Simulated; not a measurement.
Reactions of `C#[C][AlH][F]`.

Calculated with an electronic-structure code (gas phase, PBE0-D4/def2-TZVP geometries, no zero-point term in ΔE). CBS: MP2 limit from def2 TZ/QZ plus the TZ coupled-cluster correction, frozen cores. This one scheme is used for every species. Functionals use def2-TZVPP. B3LYP here is the variant with VWN-RPA as its local correlation; programs differ in this. Elements past krypton have def2 core potentials. For Ge, Sn outer-core shells are correlated without core-valence functions, which leaves a few kJ/mol of doubt a bond. Scalar relativity is left out up to krypton. One conformer a species, not always the lowest.

| reaction | PBE0-D4 (kJ/mol) | CCSD/CBS(def2) (kJ/mol) | PBE-D4 (kJ/mol) | B3LYP-D4 (kJ/mol) | CCSD(T)/CBS(def2) (kJ/mol) |
| --- | --- | --- | --- | --- | --- |
| `C#[C][AlH][F]` + `O=C=NB(Cl)Cl` → `O=C=[N][AlH][F]` + `C#CB(Cl)Cl` | -31 | -34 | -30 | -33 | -32 |
| `C#[C][AlH][F]` + `O[SiH2]F` → `C#CO[SiH2]F` + `[F][AlH2]` | 155 | 174 | 151 | 157 | 175 |
| `C#[C][AlH][F]` + `O[SiH2][S][GeH3]` → `C#[C][AlH2]` + `O[SiH](F)[S][GeH3]` | 34 | 36 | 37 | 34 | 37 |
| `C#[C][AlH][F]` + `[SiH3]S` → `[F][AlH][S][SiH3]` + acetylene | -62 | -58 | -60 | -56 | -59 |
| `C#[C][AlH][F]` + `CS[SiH2]O` → `O[SiH2][AlH][F]` + `C#CSC` | 153 | 177 | 143 | 162 | 175 |
| `C#[C][AlH][F]` + `C=CCl` → `C=[C](Cl)[AlH][F]` + acetylene | 49 | 51 | 47 | 49 | 50 |
| `C#[C][AlH][F]` + `Cl[CH2][SnH3]` → `C#C[CH](Cl)[SnH3]` + `[F][AlH2]` | 77 | 90 | 73 | 79 | 88 |
| `C#[C][AlH][F]` + `[NH2][ZnH]` → `[NH2][Zn][AlH][F]` + acetylene | 22 | 27 | 19 | 27 | 28 |
| `C#[C][AlH][F]` + H₂S → `[F][AlH][SH]` + acetylene | -56 | -53 | -55 | -51 | -53 |
| `C#[C][AlH][F]` + `CC(C)N` → `CC(C)[NH][AlH][F]` + acetylene | -31 | -32 | -32 | -35 | -32 |

Largest T1 diagnostic: 0.016, for `[NH2][ZnH]`.

Wall times of runs on species here (3 to 15 atoms): PBE-D4/def2-TZVPP single point (26 runs), 0.2 to 15 s each on 2 to 4 threads, plus one NVIDIA H100 GPU for one of the runs; PBE0-D4/def2-TZVP vibrational analysis (23 runs), 2.9 s to 4.3 min each on 2 to 4 threads. They ran on various AMD EPYC, Arm Neoverse and Intel Xeon processors (where recorded). Some hosts and some GPUs were shared with other jobs. The program was a development build.
